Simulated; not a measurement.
Species: C3H3N, SMILES `C=C=C=N` (charge 0, multiplicity 1).

Give a relaxed geometry from PBE0-D3(BJ)/def2-TZVP.

Several could match; the one computed here: the end point of this relaxation (other conformers can exist; outside a Z-matrix the atoms follow the SMILES, hydrogens last).
Bond lengths (Å): C1–C2 1.309, C1–H5 1.088, C1–H6 1.088, C2–C3 1.271, C3–N4 1.232, N4–H7 1.020. Angles (°): C2–C1–H5 121.6, C2–C1–H6 121.8, H5–C1–H6 116.6, C1–C2–C3 177.4, C2–C3–N4 173.1, C3–N4–H7 114.3.
